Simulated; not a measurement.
## Ligand exchange: CBr2Cl2 + KCl → CBrCl3 + KBr

Species: CBr2Cl2 (dibromodichloromethane) `ClC(Cl)(Br)Br`, singlet; KCl, singlet; CBrCl3 (bromotrichloromethane) `ClC(Cl)(Cl)Br`, singlet; KBr, singlet. The partners trade Br for Cl: C–Br and K–Cl bonds give way to C–Cl and K–Br.

Shapes, held fixed at every level: PBE0-D4/def2-TZVP. Programs: an electronic-structure code. The zero-point and thermal change to 298 K, harmonic and unscaled (PBE0-D4/def2-TZVP), is +0.7 kJ/mol.

| level | kind | ΔH(298 K) (kJ/mol) | less CCSD(T)/def2-TZVPP | core time (sum over the molecules) |
| --- | --- | --- | --- | --- |
| SPW92/def2-TZVPP | LDA | -22.2 | -2.1 | 11 s |
| PBE-D4/def2-TZVPP | GGA | -18.2 | +1.9 | 21 s |
| B3LYP-D4/def2-TZVPP | global hybrid | -18.5 | +1.6 | 47 s |
| PBE0-D4/def2-TZVPP | global hybrid | -22.3 | -2.2 | 35 s |
| MP2/def2-SVP | perturbation theory | -38.0 | -17.9 | – |
| CCSD/def2-SVP | coupled cluster or CI | -39.6 | -19.5 | – |
| CCSD(T)/def2-TZVPP | coupled cluster or CI | -20.1 | 0.0 | 5.2 min |

The highest level, CCSD(T)/def2-TZVPP, gives ΔH(298 K) = -20.1 kJ/mol; the levels span -39.6 to -18.2. The column of differences is taken from that level and isn't an error. No measured value is set beside it here. Relativity is left out for Br. Outer-core shells of Br, K are correlated, in sets that cover them unevenly. Core time is wall time times threads, on shared x86 and Arm servers, and rough.

Timing: 28 timed runs behind this (inputs of 2 to 5 atoms) needed 0.4 to 65 s of wall time each (median 2.1 s), on 2 to 4 threads of AMD EPYC 7R13 or Arm Neoverse V1 (where recorded). For example: CCSD(T)/def2-SVP single point (4 runs), 0.4 to 3.9 s each; PBE0-D4/def2-TZVP vibrational analysis (4 runs), 13 to 65 s each. The times give a sense of scale, and aren't a controlled comparison. Some hosts were shared, so the times are rough. The program was a development build.
